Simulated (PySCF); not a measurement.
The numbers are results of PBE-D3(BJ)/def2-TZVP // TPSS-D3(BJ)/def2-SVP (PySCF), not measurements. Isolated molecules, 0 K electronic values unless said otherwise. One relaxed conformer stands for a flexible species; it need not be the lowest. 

Reference species: [Zn(Cl)(N(CH3)2)] (neutral, multiplicity 1).

| Property | Result |
|---|---|
| coordination number | 2 |
| charge on the central atom (meta-Löwdin) | 1.12 e |
| HOMO | -4.93 eV |
| HOMO–LUMO gap | 3.09 eV |

Changed species: [Zn(N(CH3)2)2] (2 of 2 Cl replaced by N(CH3)2; the reference has 1 of 2 Cl replaced by N(CH3)2).

Question: Predict the effect on the coordination number, charge on the central atom (meta-Löwdin), HOMO and HOMO–LUMO gap.

Answer: the coordination number is nearly the same; the charge on the central atom (meta-Löwdin) drops by 0.05 e, to 1.07 e; the HOMO rises by 0.43 eV, to -4.50 eV; the HOMO–LUMO gap increases by 0.31 eV, to 3.40 eV.
